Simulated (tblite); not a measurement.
Compound: C6H9OSi (doublet state).
SMILES with atom numbers: `[CH3:1][CH2:2][c:3]1[cH:4][o:5][c:6]([SiH2:7])[cH:8]1` (hydrogens: H9, H10, H11 on C1; H12, H13 on C2; H14 on C4; H15, H16 on Si7; H17 on C8)

The geometry is computed with GFN2-xTB (gas phase). This method treats the open shell by occupation alone, without spin polarisation.

What internal coordinates does the optimisation give?

```tsv
bond	length (bohr)	order
C1–C2	2.890	single
C2–C3	2.819	single
C3–C4	2.581	aromatic
C4–O5	2.545	aromatic
O5–C6	2.575	aromatic
C6–Si7	3.468	single
C6–C8	2.604	aromatic
C3–C8	2.671	aromatic
C1–H9, C1–H10, C1–H11	2.056	single
C2–H12, C2–H13	2.064	single
C4–H14	2.026	single
Si7–H15, Si7–H16	2.740	single
C8–H17	2.025	single
```

Bonds in one row agree within 0.02 bohr and their mean is given. Orders are formal, as drawn. A selection of angles:
```tsv
angle	degrees
C1–C2–C3	110.9
C2–C3–C4	127.7
C2–C3–C8	126.8
C4–C3–C8	105.5
C3–C4–O5	111.2
C4–O5–C6	107.3
O5–C6–Si7	117.6
O5–C6–C8	109.0
Si7–C6–C8	133.2
C3–C8–C6	107.1
```

Dihedral angles: C1–C2–C3–C4 -100° (anticlinal). The mirror-image conformer, all signs reversed, is as good.

C3 (carbon bonded to 3 C) is planar (angles 127.7°, 126.8° and 105.5°, sum 360.0°, 0.01 Å off the plane of its three neighbours). C8 (carbon bonded to 2 C and H) is planar (angles 126.8°, 126.1° and 107.1°, sum 360.0°, 0.00 Å off the plane of its three neighbours). C4 (carbon bonded to C, O and H) is planar (angles 131.6°, 117.3° and 111.2°, sum 360.0°, 0.00 Å off the plane of its three neighbours). Si7 (silicon bonded to C and 2 H) has angles 118.3°, 115.7° and 115.3°, sum 349.3°, 0.30 Å off the plane of its three neighbours. C6 (carbon bonded to C, O and Si) is planar (angles 133.2°, 117.6° and 109.0°, sum 359.8°, 0.04 Å off the plane of its three neighbours). The 5-membered ring C3–C4–O5–C6–C8 has internal angles of 105.5° to 111.2° (sum 540°, against 540° for a flat polygon); it is planar, 0.00 Å rms from its mean plane, widest ring torsion 1°. The 5 C–C bonds span 1.366 Å (C3–C4, aromatic) to 1.529 Å (C1–C2, drawn single), a spread of 0.163 Å.

Point group: C1 (no symmetry element, even within 0.4 Å). Its GFN2-xTB frequencies are all real (lowest 38 cm⁻¹). Torsions: C1–C2–C3–C4 -100°, O5–C6–Si7–H 163° and 19°. 3 starts were optimised and ended at 0.00, 0.01 and 3.82 kcal/mol (GFN2-xTB); the lowest of these is shown.

Wall-clock times with 17 atoms in the input: GFN2-xTB harmonic vibrations run, 0.95 s; GFN2-xTB geometry optimisation, 1 s. They ran on one thread of Arm Neoverse N1. This isn't a like-for-like benchmark. The hosts were shared with other jobs, which can slow a run.
